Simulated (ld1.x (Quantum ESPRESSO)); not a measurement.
## How hard is this beryllium TM semilocal potential?

- Element: Be (Z = 4)
- Generator: ld1.x (Quantum ESPRESSO) 7.5
- Type: norm-conserving Troullier–Martins (semilocal form)
- Functional: PBEsol
- Relativity: scalar-relativistic
- Frozen core: [He]
- Valence charge: 2
- Reference configuration: 2s2 2p0
- Partial waves: 2p (bound, empty): rc 4.20 bohr; 3d channel at 0.3 Ry: rc 3.55 bohr; 2s (bound): rc 2.25 bohr
- Local potential: the s channel
- Core correction: none

The pseudo-atom Hamiltonian at the reference potential is diagonalised in spherical Bessel functions j_l(qr) that vanish at 20 bohr, with q² up to the cutoff. All-electron valence levels (Ry): 2p -0.1447, 2s -0.4074.

Task: How do the lowest levels (Ry) of each channel move with the cutoff, and are there ghosts?

Result:

```tsv
cutoff (Ry)	p #1	d #1	s #1	s #2	Σ f·Δε (mRy)
8	-0.1446	0.0660	-0.4046	0.0053	5.7
10	-0.1446	0.0660	-0.4063	0.0052	2.2
12	-0.1446	0.0660	-0.4068	0.0051	1.2
15	-0.1447	0.0660	-0.4069	0.0051	1.1
18	-0.1447	0.0660	-0.4070	0.0051	0.9
21	-0.1447	0.0660	-0.4071	0.0051	0.6
25	-0.1447	0.0660	-0.4073	0.0051	0.3
400	-0.1447	0.0660	-0.4074	0.0051	0.0
```

Result: no extra level below or beside the all-electron valence levels (p, d, s tested); the semilocal form is local in each channel, so this says nothing of the separable form that plane-wave codes build from it; 10 mRy is reached at 8 Ry and 1 mRy at 18 Ry.

The calculation behind this took 1.6 s of wall time on one thread (processor not recorded).
